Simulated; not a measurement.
Values are calculated unless marked as measured or tabulated.
B III, configuration [He] 2p1 (not the ground configuration).

Level of theory: non-relativistic Kohn-Sham, revTPSS, spin-unpolarised, spherical densities, point nucleus; meta-GGA in the generalised Kohn-Sham scheme; without spin polarisation the odd electron is poorly described (a radial shooting solver on a logarithmic mesh with Libxc functionals).

Energy parts (eV):
total: -630.534
kinetic: 628.815
electron-nucleus: -1378.806
Hartree: 206.976
exchange-correlation: -87.518

Orbitals (lengths in bohr, moments of r in powers of bohr; r(max) is where P^2 peaks; r(90%) holds 90 % of the orbital's charge):
1s: occ. 2; eigenvalue (eV) -213.4177; <r^2> 0.1444; r(max) 0.2105; r(90%) 0.586
2p: occ. 1; eigenvalue (eV) -24.6284; <r^2> 3.226; r(max) 1.295; r(90%) 2.64

The highest occupied level is 2p at -24.628 eV. The density falls to 0.001 e/bohr^3 at r = 2.93 bohr. The electron density at the nucleus is 69.39 e/bohr^3. Virial ratio -V/T = 2.00273. Summed over all electrons, <r^2> = 3.515 bohr^2, which gives a Langevin (diamagnetic) susceptibility term of -2.78 x 10^-6 cm^3/mol.

Cost: the run behind this took 0.06 s (wall time) on one thread (processor not recorded).
